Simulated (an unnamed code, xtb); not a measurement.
## C4H12BNS: which of two isomers lies lower

Structure I: `CSBNC(C)C`, a singlet. Structure II: `CCN(C)BSC`, a singlet. Both are isolated molecules in the gas phase, relaxed with r2SCAN-D4/def2-SVP; each stands in its lowest conformer found.

Runs give these differences E(II) − E(I): GFN2-xTB +1.4 kcal/mol; HF/STO-3G +3.9 kcal/mol (at GFN2-xTB geometries); r2SCAN-D4/def2-SVP//GFN2-xTB +7.7 kcal/mol.

**Question.** Estimate E(II) − E(I) at the level CCSD(T)/def2-SVP + ΔMP2/def2-TZVPP.

**Answer.** Calculated at CCSD(T)/def2-SVP + ΔMP2/def2-TZVPP: E(II) − E(I) = +8.1 kcal/mol, so structure I lies lower.

The same difference at several levels:

```json
{"level": "GFN2-xTB", "geometry": "GFN2-xTB", "E(II) − E(I) (kcal/mol)": "+1.4", "departure from the last row (kcal/mol)": "−6.8", "job, with rough time for the two": "optimisation"}
{"level": "HF/STO-3G", "geometry": "GFN2-xTB", "E(II) − E(I) (kcal/mol)": "+3.9", "departure from the last row (kcal/mol)": "−4.2", "job, with rough time for the two": "single point, 0.59 s"}
{"level": "r2SCAN-D4/def2-SVP//GFN2-xTB", "geometry": "GFN2-xTB", "E(II) − E(I) (kcal/mol)": "+7.7", "departure from the last row (kcal/mol)": "−0.4", "job, with rough time for the two": "single point, 5.2 s"}
{"level": "r2SCAN-D4/def2-SVP", "geometry": "r2SCAN-D4/def2-SVP", "E(II) − E(I) (kcal/mol)": "+7.9", "departure from the last row (kcal/mol)": "−0.2", "job, with rough time for the two": "optimisation, 46 s"}
{"level": "HF/def2-SVP", "geometry": "r2SCAN-D4/def2-SVP", "E(II) − E(I) (kcal/mol)": "+8.2", "departure from the last row (kcal/mol)": "+0.1", "job, with rough time for the two": "part of the CCSD(T) run"}
{"level": "MP2/def2-SVP", "geometry": "r2SCAN-D4/def2-SVP", "E(II) − E(I) (kcal/mol)": "+8.3", "departure from the last row (kcal/mol)": "+0.2", "job, with rough time for the two": "part of the CCSD(T) run"}
{"level": "CCSD(T)/def2-SVP", "geometry": "r2SCAN-D4/def2-SVP", "E(II) − E(I) (kcal/mol)": "+7.9", "departure from the last row (kcal/mol)": "−0.3", "job, with rough time for the two": "single point"}
{"level": "CCSD(T)/def2-SVP + ΔMP2/def2-TZVPP", "geometry": "r2SCAN-D4/def2-SVP", "E(II) − E(I) (kcal/mol)": "+8.1", "departure from the last row (kcal/mol)": "", "job, with rough time for the two": "single point, 2.2 min"}
```

As drawn, II has 1 C–N, 1 C–H in place of 1 C–C, 1 N–H.

None of the levels shown reverses the order. The largest departure from CCSD(T)/def2-SVP + ΔMP2/def2-TZVPP is that of GFN2-xTB, 6.8 kcal/mol. The last row adds to CCSD(T) the change of the MP2 difference between the two basis sets, here +0.3 kcal/mol.

With thermal terms from frequencies at re-optimised GFN2-xTB minima (ideal gas, soft modes damped towards free rotors, one conformer each, 298.15 K, 1 atm): on the last row, ΔE + ΔZPE = +7.9, ΔH = +8.0, ΔG = +7.6 kcal/mol.

The correlated steps freeze 11 core orbitals. Programs: unnamed code, xtb 6.7.1; the last row on 4 threads of Arm Neoverse V2 on a shared host.
